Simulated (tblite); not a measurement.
CH10F2Ge2Si2.
SMILES with atom numbers: `[F:1][CH2:2][Ge@@H:3]([GeH3:4])[SiH2:5][SiH2:6][F:7]` (hydrogens: H8, H9 on C2; H10 on Ge3; H11, H12, H13 on Ge4; H14, H15 on Si5; H16, H17 on Si6)

Computed with GFN2-xTB (tblite), gas phase: L-BFGS steps from a force-field or distance-geometry start until the largest atomic force falls under 0.01 eV/Å.

Step 29: E = -655.0422 eV
```
atom  x, y, z in Å  |  force x, y, z in eV/Å
F1      2.1392   -1.6363   -1.2000    0.003  -0.015  -0.001
C2      1.8066   -0.2998   -1.0454    0.015  -0.018  -0.017
Ge3     1.1087   -0.0854    0.8167   -0.013   0.036  -0.029
Ge4     0.5798    2.2512    1.0415    0.000   0.004  -0.024
Si5    -0.7488   -1.5252    1.1599   -0.022  -0.020  -0.008
Si6    -2.4381   -0.8264   -0.2696    0.012  -0.012   0.005
F7     -1.8421   -0.9811   -1.7637   -0.003   0.020   0.019
H8      2.7151    0.2715   -1.2496   -0.001   0.007   0.013
H9      1.0691   -0.0753   -1.8198   -0.025   0.006   0.024
H10     2.3548   -0.3522    1.6578   -0.006  -0.010   0.022
H11    -0.4917    2.6701    0.0709    0.021   0.028   0.011
H12     1.6759    3.2589    0.8326   -0.004  -0.023   0.001
H13    -0.0037    2.6174    2.3760    0.001   0.017   0.004
H14    -0.3344   -2.9229    0.9925    0.002   0.019   0.013
H15    -1.1785   -1.3671    2.5606    0.014  -0.022  -0.027
H16    -3.6795   -1.5898   -0.3300    0.016  -0.013   0.004
H17    -2.7393    0.6043   -0.2017   -0.010  -0.004  -0.008
```

Step 30: E = -655.0426 eV
```
atom  x, y, z in Å  |  force x, y, z in eV/Å
F1      2.1388   -1.6367   -1.1996    0.003  -0.005   0.004
C2      1.8064   -0.2998   -1.0453    0.012  -0.018  -0.015
Ge3     1.1067   -0.0838    0.8168   -0.030   0.033  -0.057
Ge4     0.5799    2.2533    1.0410    0.001   0.003  -0.016
Si5    -0.7491   -1.5255    1.1589   -0.018  -0.039   0.011
Si6    -2.4397   -0.8278   -0.2681   -0.001  -0.007  -0.003
F7     -1.8401   -0.9800   -1.7609   -0.005   0.019   0.013
H8      2.7155    0.2716   -1.2483   -0.013  -0.001   0.010
H9      1.0687   -0.0761   -1.8202   -0.015   0.010   0.027
H10     2.3503   -0.3529    1.6564    0.017  -0.012   0.040
H11    -0.4898    2.6756    0.0701    0.018   0.026   0.010
H12     1.6790    3.2575    0.8322   -0.003  -0.021   0.002
H13    -0.0026    2.6201    2.3762    0.004   0.016  -0.003
H14    -0.3329   -2.9235    0.9910   -0.003   0.035   0.013
H15    -1.1783   -1.3699    2.5606    0.017  -0.022  -0.035
H16    -3.6802   -1.5940   -0.3318    0.029   0.001   0.006
H17    -2.7398    0.6039   -0.2004   -0.014  -0.018  -0.006
```

**Question.** Estimate the geometry and energy of step 31. (The exact step hangs on the optimiser's Hessian estimate; all steps are aligned on step 30, rigid shifts and turns removed.)

**Answer.** E = -655.0432 eV, largest force 0.088 eV/Å
```
atom  x, y, z in Å  |  force x, y, z in eV/Å
F1      2.1381   -1.6373   -1.1986    0.004   0.007   0.008
C2      1.8060   -0.3001   -1.0455    0.004  -0.015  -0.006
Ge3     1.1029   -0.0808    0.8157   -0.043   0.015  -0.075
Ge4     0.5801    2.2566    1.0398    0.000   0.005   0.001
Si5    -0.7500   -1.5266    1.1578   -0.007  -0.046   0.026
Si6    -2.4421   -0.8302   -0.2656   -0.016   0.001  -0.011
F7     -1.8368   -0.9782   -1.7564   -0.006   0.017   0.001
H8      2.7159    0.2718   -1.2460   -0.026  -0.011   0.002
H9      1.0682   -0.0771   -1.8206   -0.001   0.012   0.026
H10     2.3437   -0.3541    1.6550    0.034  -0.009   0.055
H11    -0.4864    2.6846    0.0690    0.012   0.025   0.006
H12     1.6840    3.2550    0.8318    0.002  -0.015   0.002
H13    -0.0008    2.6248    2.3764    0.009   0.012  -0.016
H14    -0.3306   -2.9239    0.9885   -0.004   0.041   0.012
H15    -1.1778   -1.3747    2.5604    0.017  -0.021  -0.033
H16    -3.6807   -1.6005   -0.3349    0.041   0.016   0.008
H17    -2.7408    0.6027   -0.1981   -0.020  -0.034  -0.004
```

The energy changes by -0.0006 eV. The first-order estimate −F·Δx gives -0.0008 eV and the mean of the old and new forces, exact on a quadratic surface, -0.0006 eV. The step makes an angle of 74° with the force vector and moves no atom by more than 0.010 Å.

What follows is the cost of the whole relaxation. Hardware: Arm Neoverse N1, one thread, no GPU (shared host). Cost: 4.8 s.
